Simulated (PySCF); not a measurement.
C2H8BrGeN (SMILES C[N](C)[GeH2][Br]), singlet, at a GFN2-xTB geometry, atoms displaced at random by about 0.03 Å a coordinate.

Input for PySCF:
```python
from pyscf import gto, scf, dft

mol = gto.Mole()
mol.atom = '''
    Ge   -0.046737    0.433851   -0.757720
    Br    1.615185   -0.294818    0.699330
    N    -1.648042    0.043669    0.049750
    C    -2.817831    0.697577   -0.307387
    C    -1.859854   -1.380050    0.491709
    H     0.338891   -0.187963   -2.044838
    H    -0.004032    1.921121   -0.717749
    H    -2.528169    1.723961   -0.546427
    H    -3.323040    0.267570   -1.092994
    H    -3.493497    0.742708    0.535175
    H    -2.579854   -1.366519    1.253851
    H    -0.998907   -1.874019    0.717922
    H    -2.351720   -1.929795   -0.405931
'''
mol.basis = 'sto-3g'
mol.charge = 0
mol.spin = 0
mol.verbose = 4
mol.build()

mf = dft.RKS(mol)
mf.xc = 'tpss'
mf.kernel()
g = mf.nuc_grad_method()
grad = g.kernel()
```

Q: Estimate the nuclear repulsion energy that TPSS/STO-3G, gradient in PySCF returns for this input.

A: 660.9771 Eh

Q: Give the total energy at the level TPSS/STO-3G, gradient.

A: -128795.2712 eV

Q: Predict the Mulliken (on the basis functions themselves) charges in atom order from TPSS/STO-3G, gradient.

A: Ge1 0.55, Br2 -0.18, N3 -0.37, C4 -0.14, C5 -0.15, H6 -0.08, H7 -0.08, H8 0.08, H9 0.07, H10 0.08, H11 0.09, H12 0.09, H13 0.05

Q: What number of basis functions does TPSS/STO-3G, gradient give?

A: 59

Q: Roughly what does it cost on one core?

A: about 24 core-seconds (a rough figure).
